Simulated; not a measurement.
All-electron atom: the thorium ion Th4+ in [Rn] (the NIST ground configuration). Calculated with a radial shooting solver on a logarithmic mesh with Libxc functionals: scalar-relativistic Kohn-Sham, Slater X-alpha with alpha = 0.667, spin-polarised, spherical densities, point nucleus.

Unscreened Slater integrals over Kohn-Sham orbitals (eV). They are taken over the spin-up orbitals.

\begin{tabular}{lr}
integral & value \\ \hline
F0(6p,6p) & 13.477 \\
F2(6p,6p) & 7.4202 \\
F0(6p,6s) & 14.563 \\
G1(6p,6s) & 9.2118 \\
F0(6p,5d) & 16.311 \\
F2(6p,5d) & 5.6244 \\
G1(6p,5d) & 1.7453 \\
G3(6p,5d) & 1.6586 \\
F0(6p,5p) & 16.696 \\
F2(6p,5p) & 4.8199 \\
G0(6p,5p) & 0.84684 \\
G2(6p,5p) & 1.1674 \\
F0(6s,6s) & 16.122 \\
F0(6s,5d) & 18.890 \\
G2(6s,5d) & 3.4151 \\
F0(6s,5p) & 19.471 \\
G1(6s,5p) & 1.7377 \\
F0(5d,5d) & 26.345 \\
F2(5d,5d) & 13.975 \\
F4(5d,5d) & 9.5055 \\
F0(5d,5p) & 28.385 \\
F2(5d,5p) & 14.807 \\
G1(5d,5p) & 18.425 \\
G3(5d,5p) & 11.607 \\
F0(5p,5p) & 31.122 \\
F2(5p,5p) & 16.799 \\
\end{tabular}

The calculation behind this took 0.25 s (wall time) on one thread (processor not recorded).
